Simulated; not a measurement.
Geometry (Å), basis aug-cc-pV(D+d)Z:
```xyz
4

Si    -0.96273     0.01639    -0.05970
Cl     0.98761    -0.01682     0.06124
H     -1.63463     1.31894    -0.08644
H     -1.67658    -1.26255    -0.11889
```

Output of a run of the program:

```
WARN dft: RAYON_NUM_THREADS=1 ignored (pool sized by the plan → 1); use --threads N
Functional definition: HF
integrals: 0.07 GiB planned
814 factors; integrals over basis functions are off by at most 6.2e-4 eV
mean field: 0.21 GiB planned
mean field evaluation 1: about -20388.8882 eV, gradient 2.2e1 eV
mean field evaluation 2: about -20388.8891 eV, gradient 2.2e1 eV
mean field evaluation 4: about -20390.5023 eV, gradient 1.6e0 eV
mean field evaluation 8: about -20390.5143 eV, gradient 4.5e-5 eV
mean field evaluation 16: about -20390.5137 eV, gradient 3.6e-1 eV
mean field -20390.51431466 eV, -749.3375798768 hartree, gradient 1.7e-6 eV, S^2 0.000000; 0 other end points of the search recorded, 0 dependent functions left out
10 core orbitals not correlated
reference -20390.51431466 eV, -749.3375798768 hartree; 6, 6 occupied and 66, 66 virtual orbitals, 814 factors
densities: 0.27 GiB planned
second order -6.26086796 eV of doubles, -0.00000000 eV of singles
coupled cluster: 0.21 GiB planned
cycle   1  -6.84921463 eV  change   -5.9e-1 eV  update   6.5e-2
cycle   2  -7.06156173 eV  change   -2.1e-1 eV  update   2.1e-2
cycle   3  -7.10131670 eV  change   -4.0e-2 eV  update   1.1e-2
cycle   4  -7.09822754 eV  change    3.1e-3 eV  update   4.0e-3
cycle   5  -7.09747773 eV  change    7.5e-4 eV  update   1.3e-3
cycle   6  -7.09761643 eV  change   -1.4e-4 eV  update   4.1e-4
cycle   7  -7.09766599 eV  change   -5.0e-5 eV  update   1.2e-4
cycle   8  -7.09768313 eV  change   -1.7e-5 eV  update   3.6e-5
cycle   9  -7.09767680 eV  change    6.3e-6 eV  update   1.0e-5
cycle  10  -7.09767527 eV  change    1.5e-6 eV  update   3.0e-6
perturbative correction -0.21393547 eV, -0.0078619836 hartree
the calculation of the forces begins
Total energy: -20397.82592540 eV, -749.6062766156 hartree
Atom 0 at    -0.962727     0.016394    -0.059699 Å, force    -0.435976     0.007424    -0.027035 eV/Å
Atom 1 at     0.987611    -0.016817     0.061242 Å, force     0.541370    -0.009219     0.033570 eV/Å
Atom 2 at    -1.634630     1.318937    -0.086441 Å, force    -0.051313     0.086037    -0.002198 eV/Å
Atom 3 at    -1.676576    -1.262553    -0.118886 Å, force    -0.054080    -0.084242    -0.004338 eV/Å
Dipole moment:    -0.766879     0.013059    -0.047554 e Å
```

Question: Write an input that produces this run.

Answer: One answer among several that fit: 
```yaml
crystal:
  periodic: [false, false, false]
  atoms:
    - {symbol: Si, position_ang: [-0.96272697, 0.01639356, -0.05969868]}
    - {symbol: Cl, position_ang: [0.98761079, -0.01681728, 0.06124173]}
    - {symbol: H, position_ang: [-1.63462977, 1.31893689, -0.08644145]}
    - {symbol: H, position_ang: [-1.67657612, -1.26255284, -0.11888637]}
basis:
  gaussian:
    orbitals: aug-cc-pV_D+d_Z.json
total_charge: 1
magnetization: {spin_polarized: false}
correlation: {method: ccsd_t, electrons: outside_noble_gas}
output: {forces: true}
``` A basis named .json is the Basis Set Exchange file of that set.

Keys are those of the program.
